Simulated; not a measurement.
Neutral fluorine, 9 electrons, occupied as [He] 2s1 2p5 3s1 (not the ground configuration).

Calculated with a radial shooting solver on a logarithmic mesh with Libxc functionals: scalar-relativistic Kohn-Sham, LDA (Slater exchange, Perdew-Zunger correlation), spin-polarised, spherical densities, finite nucleus; open shells are filled with parallel spins first; Fermi nuclear charge, rms radius 2.8976 fm.

Energy parts (eV):
total: -2667.612
kinetic: 2661.684
electron-nucleus: -6328.088
Hartree: 1251.074
exchange-correlation: -252.282

Orbitals (lengths in bohr, moments of r in powers of bohr; <r^-3> diverges for s and p1/2; r(90%) holds 90 % of the orbital's charge):
orbital  occ.  eigenvalue (eV)  <r^-3>     <r>     <r^4>  r(90%)
1s up       1        -673.2549       -  0.1772  0.004703   0.317
1s down     1        -671.1755       -  0.1770  0.004672   0.317
2s up       1         -41.8242       -  0.9620     2.399    1.53
2s down     0         -37.9232       -  0.9830     2.676    1.57
2p up       3         -23.1072   9.167  0.9783     3.680    1.67
2p down     2         -19.3599   8.690   1.020     4.561    1.76
3s up       1          -2.8484       -   4.356     842.5    6.69
3s down     0          -1.8536       -   4.796      1375    7.55

The highest occupied level is 3s up at -2.848 eV. The configuration is held as typed, so some empty levels lie below it. Summed over all electrons, <r^2> = 29.74 bohr^2, which gives a Langevin (diamagnetic) susceptibility term of -23.6 x 10^-6 cm^3/mol.

Run on one thread of a shared host, so times are rough (Arm Neoverse N1): 0.1 s of CPU time, 0.1 s wall, 14 iterations on 2309 mesh points.
